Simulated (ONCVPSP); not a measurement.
## Before and after: ONCV potential for Am

```
Element                 : americium (Am)
Generator               : ONCVPSP 4.0.1
Type                    : optimised norm-conserving Vanderbilt (ONCV)
Functional              : LDA (Perdew-Wang 92)
Relativity              : scalar-relativistic
Frozen core             : [Xe] 4f14 5d10
Valence charge          : 17
Reference configuration : 5f6.5 6s2 6p6 6d0.5 7s2
Partial waves           : 6s+7s: rc 2.45 bohr, ncon 3, nbas 6, qcut 5.5 1/bohr, 2 projectors; 6p: rc 2.90 bohr, ncon 4, nbas 8, qcut 5.1 1/bohr, 1 projector; 6d: rc 2.75 bohr, ncon 5, nbas 9, qcut 3.2 1/bohr, 2 projectors, debl 1.3 Ha; 5f: rc 1.75 bohr, ncon 4, nbas 9, qcut 11.2 1/bohr, 2 projectors, debl 1.5 Ha
Local potential         : polynomial inside 1.15 bohr (lpopt 1, dvloc0 6 Ha)
Core correction         : none
```

Change: s: qcut 6.1; p: qcut 5.7; d: qcut 3.6; f: qcut 12.5.

Cutoffs: the cutoffs (Ha) at which the residual kinetic energy of the hardest occupied pseudo-wave falls to 1 and 0.1 mHa per electron; they do not see the model core or the augmentation charge, which bear on the density cutoff. Errors are all-electron minus pseudo energies relative to the spin-unpolarised reference configuration.

Task: Predict the effect on cutoff, ghosts and configuration errors.

Result: The potential gets harder (44 Ha and 50 Ha → 49 Ha and 56 Ha); of the 3 tests that both files solve, the error grows in 0 and shrinks in 2 by more than 15 % and 0.3 meV (median size 2.0 → 0.3 meV); neither file shows a bound ghost.

```tsv
quantity	base	changed
cutoff, loose	44 Ha	49 Ha
cutoff, tight	50 Ha	56 Ha
loose cutoff by channel	s 9.6 Ha, p 5.7 Ha, d 5.1 Ha, f 44 Ha	s 10 Ha, p 5.5 Ha, d 5.1 Ha, f 49 Ha
bound ghosts	none	none
GHOST(+) flags under 300 eV	s at 2.9 eV	s at 3.1 eV
tests with a reliable result	3 of 4	3 of 4
error for 5f7 6s2 6p6 6d0 7s2, meV [ΔE -0.99 eV]	+1.5	-0.3
error for 5f7 6s2 6p6 6d0 7s1, meV [ΔE 5.65 eV]	+2.8	+0.3
error for 5f7 6s2 6p6 6d0 7s0, meV [ΔE 17.78 eV]	+2.0	-1.7
s: phases at 2.48 bohr within 0.05 rad from the reference energy up to (Ha; the scan ends near 5)	0.1	0.1
p: phases at 2.94 bohr within 0.05 rad from the reference energy up to (Ha; the scan ends near 5)	-0.3	-0.3
d: phases at 2.78 bohr within 0.05 rad from the reference energy up to (Ha; the scan ends near 5)	4.2	4.1
f: phases at 1.78 bohr within 0.05 rad from the reference energy up to (Ha; the scan ends near 5)	to the end of the scan	to the end of the scan
```

The phases are scanned on a grid, which can step over a narrow ghost, so a range of agreement may be shorter than given.

Of two timed runs behind this, the shorter took 8.3 s of wall time and the longer 9.5 s, on one thread (processor not recorded).
